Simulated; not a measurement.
Computed with an electronic-structure code on PBE0-D4/def2-TZVP structures; ΔE is electronic, products minus reactants. CCSD(T)/CBS adds triple-zeta CCSD(T) − MP2 to the extrapolated MP2 energy (def2 sets, frozen cores). This one scheme is used for every species. Functionals use def2-TZVPP. B3LYP here is the variant with VWN-RPA as its local correlation; programs differ in this. HSE06 is defined as in plane-wave codes. def2 core potentials past Kr. For Te outer-core shells are correlated without core-valence functions, which leaves a few kJ/mol of doubt a bond. Each species was taken in one conformer, which may not be the lowest.

Reaction (formal exchange of groups at a Te–C bond): `FC[TeH]` + dimethylamine → `CNC[TeH]` + fluoromethane

```json
{"level": "LDA (SPW92)", "ΔE (kJ/mol)": "2.0", "difference from CCSD(T)/CBS": "9.1"}
{"level": "B97M-V", "ΔE (kJ/mol)": "-0.9", "difference from CCSD(T)/CBS": "6.2"}
{"level": "B3LYP-D4", "ΔE (kJ/mol)": "-3.8", "difference from CCSD(T)/CBS": "3.3"}
{"level": "HSE06-D4", "ΔE (kJ/mol)": "-3.1", "difference from CCSD(T)/CBS": "4.0"}
{"level": "BHLYP-D4", "ΔE (kJ/mol)": "-6.3", "difference from CCSD(T)/CBS": "0.8"}
{"level": "ωB97X-V", "ΔE (kJ/mol)": "-2.7", "difference from CCSD(T)/CBS": "4.4"}
{"level": "B2PLYP", "ΔE (kJ/mol)": "-3.5", "difference from CCSD(T)/CBS": "3.6"}
{"level": "HSE06", "ΔE (kJ/mol)": "-0.7", "difference from CCSD(T)/CBS": "6.4"}
{"level": "RPA@PBE/def2-TZVPP", "ΔE (kJ/mol)": "-7.5", "difference from CCSD(T)/CBS": "-0.4"}
{"level": "CCSD/def2-SVP", "ΔE (kJ/mol)": "-8.2", "difference from CCSD(T)/CBS": "-1.1"}
{"level": "CCSD(T)/def2-SVP", "ΔE (kJ/mol)": "-8.3", "difference from CCSD(T)/CBS": "-1.2"}
{"level": "MP2/def2-TZVPP", "ΔE (kJ/mol)": "-10.5", "difference from CCSD(T)/CBS": "-3.4"}
{"level": "CCSD(T)/def2-TZVPP", "ΔE (kJ/mol)": "-7.1", "difference from CCSD(T)/CBS": "0.0"}
{"level": "HF/def2-QZVPP", "ΔE (kJ/mol)": "-5.3", "difference from CCSD(T)/CBS": "1.8"}
{"level": "SCS-MP2/def2-QZVPP", "ΔE (kJ/mol)": "-9.2", "difference from CCSD(T)/CBS": "-2.1"}
{"level": "HF/CBS(def2)", "ΔE (kJ/mol)": "-5.3", "difference from CCSD(T)/CBS": "1.8"}
{"level": "CCSD(T)/CBS", "ΔE (kJ/mol)": "-7.1", "difference from CCSD(T)/CBS": "0"}
```

(1) What do rigid-rotor, harmonic-oscillator terms from PBE0-D4/def2-TZVP frequencies (298.15 K, 1 bar) make of the CCSD(T)/CBS value? (Estimate.)

Largest T1 diagnostic among the species: 0.011.

Answers

(1) Computed: ΔZPE = -1.0 kJ/mol, ΔH = -6.6 kJ/mol, ΔS = -1 J/(mol·K), ΔG = -6.2 kJ/mol.

From BLYP to BHLYP (50 % exact exchange), in def2-TZVPP and without D4, ΔE moves by −5.3 kJ/mol. The D4 term adds −4.2 kJ/mol with B3LYP and −2.5 kJ/mol with PBE0; it sums over pairs of atoms, weighted by their polarisabilities, and B3LYP, whose exchange is more repulsive, gets the larger term. Leaving LDA and LC-ωPBE aside and taking each functional with its dispersion term where it has one, the values, not all of them listed here, spread over 6.1 kJ/mol, from BHLYP-D4 to r2SCAN-D4.

CCSD(T)/CBS has its own doubt, a few kJ/mol and more with outer-core shells, so smaller differences from it don't rank the levels.

Wall times of runs on species here (5 to 11 atoms): HSE06-D4/def2-TZVPP single point, 0.65 s on 2 threads; BHLYP-D4/def2-TZVPP single point (4 runs), 0.6 to 4 s each on 2 to 4 threads; B3LYP-D4/def2-TZVPP single point (4 runs), 0.8 to 4.4 s each on 2 to 4 threads; B97M-V/def2-TZVPP single point (4 runs), 2.6 to 9 s each on 2 to 4 threads; MP2/def2-QZVPP single point (3 runs), 7.5 to 22 s each on 2 to 4 threads; PBE0-D4/def2-TZVP vibrational analysis (4 runs), 7.5 s to 2.3 min each on 2 to 4 threads. The processor was Intel Xeon Platinum 8488C (where recorded). Some hosts were shared, and the program was a development build.
